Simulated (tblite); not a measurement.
A geometry optimisation, step by step.

C6H8Si.
Bonds: C1–C2 (triple), C2–Si3, Si3–C4, C4–C5, C5–C6 (double), C6–C7, Si3–C7. Hydrogens: H8 on C1; H9 on Si3; H10, H11 on C4; H12 on C5; H13 on C6; H14, H15 on C7.

Computed with GFN2-xTB (tblite), gas phase: L-BFGS steps from a force-field or distance-geometry start until the largest atomic force falls under 0.01 eV/Å. 8 of its 75 geometries are shown.

Step 0: E = -503.8509 eV, largest atomic force 4.416 eV/Å
```
atom  x, y, z in Å  |  force x, y, z in eV/Å
C1      2.993   -0.676    0.229   -0.546   0.104  -0.275
C2      1.926   -0.414   -0.295    3.447  -0.865   1.546
Si3     0.363   -0.051   -1.048   -1.433   0.469  -1.633
C4     -0.973   -1.162   -0.340    0.701  -1.048  -0.061
C5     -1.297   -0.398    0.892   -1.481  -3.391   1.085
C6     -1.002    0.845    0.920    0.005   3.793   2.261
C7     -0.342    1.484   -0.237    0.358   0.739  -0.306
H8      3.934   -0.915    0.696   -0.764   0.217  -0.366
H9      0.365   -0.015   -2.486    0.152   0.000  -0.601
H10    -0.476   -2.146   -0.120   -1.108   0.516  -0.127
H11    -1.840   -1.251   -1.006    0.237  -0.385   0.340
H12    -1.800   -0.924    1.746    0.448   0.503  -0.872
H13    -1.229    1.482    1.841    0.260  -0.734  -1.241
H14     0.475    2.173    0.062   -0.863  -0.023  -0.161
H15    -1.103    1.977   -0.875    0.589   0.104   0.410
```

Step 11: E = -504.3364 eV, largest atomic force 0.131 eV/Å
```
atom  x, y, z in Å  |  force x, y, z in eV/Å
C1      3.029   -0.689    0.229    0.035  -0.008  -0.028
C2      2.000   -0.435   -0.341    0.022  -0.011  -0.078
Si3     0.365   -0.043   -1.123   -0.016   0.037   0.051
C4     -0.942   -1.184   -0.325   -0.008   0.031   0.069
C5     -1.311   -0.415    0.913   -0.050   0.007  -0.013
C6     -1.016    0.875    0.962   -0.027  -0.031   0.026
C7     -0.331    1.495   -0.226   -0.060  -0.028   0.113
H8      3.938   -0.912    0.712   -0.038   0.011  -0.011
H9      0.409   -0.011   -2.587    0.023   0.007   0.023
H10    -0.593   -2.187   -0.076    0.005   0.042   0.003
H11    -1.825   -1.308   -0.959    0.045  -0.005   0.031
H12    -1.814   -0.937    1.718    0.025   0.071  -0.061
H13    -1.250    1.496    1.819   -0.013  -0.042  -0.108
H14     0.408    2.233    0.090   -0.008  -0.064  -0.026
H15    -1.071    2.030   -0.829    0.063  -0.018   0.008
```

Step 21: E = -504.3461 eV, largest atomic force 0.067 eV/Å
```
atom  x, y, z in Å  |  force x, y, z in eV/Å
C1      3.044   -0.692    0.192   -0.012   0.001  -0.002
C2      2.030   -0.445   -0.404   -0.029   0.003   0.044
Si3     0.367   -0.045   -1.116   -0.018   0.029   0.016
C4     -0.937   -1.183   -0.305    0.026  -0.010  -0.014
C5     -1.336   -0.410    0.920    0.004   0.012  -0.051
C6     -1.044    0.880    0.966    0.010  -0.037  -0.027
C7     -0.329    1.487   -0.208    0.010  -0.005   0.004
H8      3.937   -0.910    0.704    0.058  -0.012  -0.031
H9      0.423    0.004   -2.579   -0.045   0.001   0.016
H10    -0.575   -2.178   -0.048   -0.008   0.008   0.032
H11    -1.807   -1.324   -0.953    0.015  -0.020   0.040
H12    -1.853   -0.924    1.718   -0.014   0.018  -0.036
H13    -1.303    1.509    1.806   -0.015   0.004  -0.033
H14     0.424    2.206    0.114   -0.023  -0.008   0.020
H15    -1.045    2.035   -0.827    0.040   0.016   0.022
```

Step 32: E = -504.3854 eV, largest atomic force 0.134 eV/Å
```
atom  x, y, z in Å  |  force x, y, z in eV/Å
C1      3.162   -0.721    0.012   -0.010   0.008  -0.032
C2      2.090   -0.472   -0.471   -0.012   0.018   0.002
Si3     0.382   -0.054   -1.042   -0.104   0.082  -0.020
C4     -0.873   -1.224   -0.201    0.011  -0.042  -0.097
C5     -1.489   -0.371    0.867   -0.044  -0.021  -0.106
C6     -1.218    0.922    0.888    0.044  -0.036   0.085
C7     -0.255    1.489   -0.113   -0.060  -0.011  -0.009
H8      4.107   -0.939    0.415    0.105  -0.034   0.020
H9      0.271    0.074   -2.498    0.057  -0.078  -0.021
H10    -0.424   -2.127    0.215    0.025   0.016   0.088
H11    -1.658   -1.570   -0.878    0.021   0.030  -0.026
H12    -2.176   -0.838    1.558   -0.011   0.018   0.031
H13    -1.668    1.585    1.609    0.003   0.101   0.070
H14     0.530    2.066    0.382   -0.066  -0.050   0.014
H15    -0.785    2.188   -0.766    0.040  -0.002   0.001
```

Step 42: E = -504.4016 eV, largest atomic force 0.072 eV/Å
```
atom  x, y, z in Å  |  force x, y, z in eV/Å
C1      3.216   -0.728   -0.087   -0.006   0.001   0.000
C2      2.114   -0.461   -0.490    0.017   0.000   0.004
Si3     0.383   -0.048   -1.009    0.067  -0.006   0.025
C4     -0.857   -1.227   -0.163   -0.022  -0.024   0.040
C5     -1.583   -0.349    0.817   -0.002  -0.016  -0.014
C6     -1.298    0.941    0.857    0.028   0.026   0.031
C7     -0.246    1.488   -0.065   -0.034   0.028   0.039
H8      4.182   -0.962    0.262   -0.038   0.010  -0.040
H9      0.264    0.033   -2.469    0.024  -0.007  -0.003
H10    -0.379   -2.054    0.367    0.003   0.007  -0.022
H11    -1.562   -1.680   -0.862   -0.019   0.019   0.037
H12    -2.314   -0.804    1.472   -0.004   0.015  -0.049
H13    -1.781    1.623    1.544   -0.002  -0.026  -0.030
H14     0.533    1.983    0.520   -0.023  -0.004  -0.041
H15    -0.677    2.253   -0.714    0.012  -0.023   0.022
```

Step 53: E = -504.4053 eV, largest atomic force 0.051 eV/Å
```
atom  x, y, z in Å  |  force x, y, z in eV/Å
C1      3.252   -0.734   -0.155   -0.010   0.002  -0.005
C2      2.135   -0.460   -0.504    0.044  -0.015   0.022
Si3     0.393   -0.049   -0.976   -0.008  -0.009   0.011
C4     -0.844   -1.230   -0.124   -0.004  -0.007   0.007
C5     -1.631   -0.337    0.789   -0.014  -0.008  -0.005
C6     -1.342    0.952    0.836    0.003  -0.006  -0.001
C7     -0.234    1.484   -0.024    0.008   0.004  -0.003
H8      4.232   -0.973    0.147   -0.003   0.005  -0.015
H9      0.265    0.025   -2.437    0.001   0.010  -0.001
H10    -0.353   -2.015    0.455   -0.011   0.004  -0.002
H11    -1.514   -1.739   -0.819    0.002   0.008  -0.002
H12    -2.418   -0.779    1.385    0.005   0.005   0.005
H13    -1.873    1.645    1.475    0.001  -0.003   0.000
H14     0.537    1.940    0.600   -0.007   0.004   0.003
H15    -0.611    2.277   -0.671   -0.008   0.007  -0.014
```

Step 63: E = -504.4062 eV, largest atomic force 0.015 eV/Å
```
atom  x, y, z in Å  |  force x, y, z in eV/Å
C1      3.275   -0.738   -0.179   -0.006   0.002   0.000
C2      2.146   -0.470   -0.497    0.013   0.001   0.007
Si3     0.401   -0.055   -0.956   -0.004   0.004  -0.002
C4     -0.845   -1.232   -0.111    0.003   0.002  -0.004
C5     -1.649   -0.333    0.780   -0.004  -0.002  -0.002
C6     -1.358    0.956    0.827   -0.001  -0.001   0.005
C7     -0.233    1.481   -0.014    0.000   0.004   0.000
H8      4.263   -0.973    0.099   -0.003   0.000  -0.007
H9      0.273    0.036   -2.416    0.004  -0.012   0.007
H10    -0.362   -2.009    0.485   -0.001  -0.008  -0.006
H11    -1.500   -1.749   -0.814   -0.002   0.003   0.003
H12    -2.447   -0.769    1.365   -0.003  -0.005   0.001
H13    -1.899    1.652    1.453   -0.005   0.003   0.005
H14     0.527    1.936    0.625    0.006   0.007   0.004
H15    -0.596    2.275   -0.668    0.003   0.004  -0.011
```

Step 74: E = -504.4066 eV, largest atomic force 0.007 eV/Å
```
atom  x, y, z in Å  |  force x, y, z in eV/Å
C1      3.276   -0.737   -0.169   -0.002   0.001  -0.001
C2      2.146   -0.469   -0.482    0.002   0.000   0.000
Si3     0.404   -0.056   -0.953    0.005   0.004   0.002
C4     -0.851   -1.230   -0.119   -0.001   0.000  -0.005
C5     -1.642   -0.335    0.789    0.006   0.001  -0.001
C6     -1.351    0.954    0.835    0.000   0.002  -0.001
C7     -0.238    1.483   -0.020   -0.004   0.003  -0.002
H8      4.264   -0.972    0.105    0.002   0.000   0.000
H9      0.292    0.026   -2.415   -0.001  -0.003   0.002
H10    -0.377   -2.025    0.461   -0.006  -0.002  -0.003
H11    -1.518   -1.724   -0.828    0.005  -0.005   0.002
H12    -2.431   -0.775    1.383   -0.001   0.003   0.002
H13    -1.884    1.647    1.471   -0.002   0.004   0.002
H14     0.520    1.958    0.606    0.002  -0.007  -0.001
H15    -0.616    2.263   -0.684   -0.005  -0.001   0.004
```

Task: Summarise the path.

Result: The energy falls by 0.5557 eV from step 0 to step 74; nine tenths of that is first reached at step 25. It falls at every step. The largest force goes from 4.416 to 0.007 eV/Å. Among the bonds C2–Si3 changes most, from 1.772 to 1.852 Å; the atoms move by 0.502 Å rms after alignment.

Task: Follow the three bonds and two angles with the largest change from start to end.

Result: 
```json
{"step": "0", "E above end (eV)": "0.5557", "largest force (eV/Å)": "4.416", "C2–Si3 (Å)": "1.772", "C6–H13 (Å)": "1.142", "C5=C6 (Å)": "1.278", "H10–C4–H11 (°)": "113.4", "Si3–C4–H10 (°)": "106.1"}
{"step": "3", "E above end (eV)": "0.2403", "largest force (eV/Å)": "2.949", "C2–Si3 (Å)": "1.835", "C6–H13 (Å)": "1.097", "C5=C6 (Å)": "1.286", "H10–C4–H11 (°)": "112.4", "Si3–C4–H10 (°)": "108.9"}
{"step": "6", "E above end (eV)": "0.0914", "largest force (eV/Å)": "0.251", "C2–Si3 (Å)": "1.856", "C6–H13 (Å)": "1.074", "C5=C6 (Å)": "1.326", "H10–C4–H11 (°)": "106.5", "Si3–C4–H10 (°)": "112.7"}
{"step": "10", "E above end (eV)": "0.0728", "largest force (eV/Å)": "0.190", "C2–Si3 (Å)": "1.854", "C6–H13 (Å)": "1.086", "C5=C6 (Å)": "1.325", "H10–C4–H11 (°)": "106.3", "Si3–C4–H10 (°)": "115.0"}
{"step": "13", "E above end (eV)": "0.0677", "largest force (eV/Å)": "0.071", "C2–Si3 (Å)": "1.854", "C6–H13 (Å)": "1.079", "C5=C6 (Å)": "1.324", "H10–C4–H11 (°)": "106.9", "Si3–C4–H10 (°)": "115.3"}
{"step": "16", "E above end (eV)": "0.0651", "largest force (eV/Å)": "0.080", "C2–Si3 (Å)": "1.852", "C6–H13 (Å)": "1.079", "C5=C6 (Å)": "1.322", "H10–C4–H11 (°)": "106.5", "Si3–C4–H10 (°)": "115.6"}
{"step": "19", "E above end (eV)": "0.0620", "largest force (eV/Å)": "0.074", "C2–Si3 (Å)": "1.850", "C6–H13 (Å)": "1.082", "C5=C6 (Å)": "1.324", "H10–C4–H11 (°)": "106.5", "Si3–C4–H10 (°)": "115.2"}
{"step": "23", "E above end (eV)": "0.0584", "largest force (eV/Å)": "0.125", "C2–Si3 (Å)": "1.856", "C6–H13 (Å)": "1.080", "C5=C6 (Å)": "1.323", "H10–C4–H11 (°)": "106.8", "Si3–C4–H10 (°)": "114.4"}
{"step": "26", "E above end (eV)": "0.0447", "largest force (eV/Å)": "0.269", "C2–Si3 (Å)": "1.863", "C6–H13 (Å)": "1.083", "C5=C6 (Å)": "1.320", "H10–C4–H11 (°)": "107.5", "Si3–C4–H10 (°)": "114.3"}
{"step": "29", "E above end (eV)": "0.0311", "largest force (eV/Å)": "0.160", "C2–Si3 (Å)": "1.851", "C6–H13 (Å)": "1.082", "C5=C6 (Å)": "1.322", "H10–C4–H11 (°)": "107.2", "Si3–C4–H10 (°)": "114.6"}
{"step": "32", "E above end (eV)": "0.0212", "largest force (eV/Å)": "0.134", "C2–Si3 (Å)": "1.849", "C6–H13 (Å)": "1.078", "C5=C6 (Å)": "1.322", "H10–C4–H11 (°)": "105.6", "Si3–C4–H10 (°)": "113.9"}
{"step": "35", "E above end (eV)": "0.0157", "largest force (eV/Å)": "0.127", "C2–Si3 (Å)": "1.856", "C6–H13 (Å)": "1.082", "C5=C6 (Å)": "1.323", "H10–C4–H11 (°)": "105.6", "Si3–C4–H10 (°)": "114.0"}
{"step": "39", "E above end (eV)": "0.0081", "largest force (eV/Å)": "0.141", "C2–Si3 (Å)": "1.849", "C6–H13 (Å)": "1.082", "C5=C6 (Å)": "1.322", "H10–C4–H11 (°)": "106.5", "Si3–C4–H10 (°)": "113.3"}
{"step": "42", "E above end (eV)": "0.0050", "largest force (eV/Å)": "0.072", "C2–Si3 (Å)": "1.854", "C6–H13 (Å)": "1.082", "C5=C6 (Å)": "1.322", "H10–C4–H11 (°)": "106.2", "Si3–C4–H10 (°)": "113.5"}
{"step": "45", "E above end (eV)": "0.0031", "largest force (eV/Å)": "0.061", "C2–Si3 (Å)": "1.852", "C6–H13 (Å)": "1.080", "C5=C6 (Å)": "1.322", "H10–C4–H11 (°)": "106.1", "Si3–C4–H10 (°)": "113.4"}
{"step": "48", "E above end (eV)": "0.0019", "largest force (eV/Å)": "0.038", "C2–Si3 (Å)": "1.851", "C6–H13 (Å)": "1.081", "C5=C6 (Å)": "1.322", "H10–C4–H11 (°)": "106.3", "Si3–C4–H10 (°)": "112.9"}
{"step": "51", "E above end (eV)": "0.0015", "largest force (eV/Å)": "0.034", "C2–Si3 (Å)": "1.852", "C6–H13 (Å)": "1.082", "C5=C6 (Å)": "1.322", "H10–C4–H11 (°)": "106.2", "Si3–C4–H10 (°)": "112.9"}
{"step": "55", "E above end (eV)": "0.0011", "largest force (eV/Å)": "0.018", "C2–Si3 (Å)": "1.851", "C6–H13 (Å)": "1.081", "C5=C6 (Å)": "1.322", "H10–C4–H11 (°)": "106.2", "Si3–C4–H10 (°)": "112.9"}
{"step": "58", "E above end (eV)": "0.0008", "largest force (eV/Å)": "0.051", "C2–Si3 (Å)": "1.852", "C6–H13 (Å)": "1.081", "C5=C6 (Å)": "1.322", "H10–C4–H11 (°)": "106.2", "Si3–C4–H10 (°)": "112.8"}
{"step": "61", "E above end (eV)": "0.0005", "largest force (eV/Å)": "0.018", "C2–Si3 (Å)": "1.852", "C6–H13 (Å)": "1.081", "C5=C6 (Å)": "1.322", "H10–C4–H11 (°)": "106.2", "Si3–C4–H10 (°)": "113.0"}
{"step": "64", "E above end (eV)": "0.0003", "largest force (eV/Å)": "0.015", "C2–Si3 (Å)": "1.852", "C6–H13 (Å)": "1.081", "C5=C6 (Å)": "1.322", "H10–C4–H11 (°)": "106.3", "Si3–C4–H10 (°)": "113.1"}
{"step": "68", "E above end (eV)": "0.0002", "largest force (eV/Å)": "0.014", "C2–Si3 (Å)": "1.851", "C6–H13 (Å)": "1.081", "C5=C6 (Å)": "1.322", "H10–C4–H11 (°)": "106.2", "Si3–C4–H10 (°)": "113.2"}
{"step": "71", "E above end (eV)": "0.0001", "largest force (eV/Å)": "0.023", "C2–Si3 (Å)": "1.851", "C6–H13 (Å)": "1.081", "C5=C6 (Å)": "1.322", "H10–C4–H11 (°)": "106.2", "Si3–C4–H10 (°)": "113.2"}
{"step": "74", "E above end (eV)": "0.0000", "largest force (eV/Å)": "0.007", "C2–Si3 (Å)": "1.852", "C6–H13 (Å)": "1.081", "C5=C6 (Å)": "1.322", "H10–C4–H11 (°)": "106.3", "Si3–C4–H10 (°)": "113.2"}
```

What follows is the cost of the whole relaxation. On Intel Xeon at 2.50 GHz, one thread, shared host with 64 logical CPUs at a one-minute load of 56, this took 1.3 s wall.
